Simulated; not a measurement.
Species: [Ni(OH)2] (charge 0, multiplicity 1).

**Question.** Give a relaxed geometry from r2SCAN-D4/def2-SVP run with an electronic-structure code.

**Answer.** This is not unique; one that fits is the end point of this relaxation (other conformers can exist).
Z-matrix (Å, degrees):
```
Ni
O 1 1.7004
H 2 0.9721 1 111.96
O 1 1.7004 2 130.44 3 -72.40
H 4 0.9721 1 111.96 2 -72.40
```
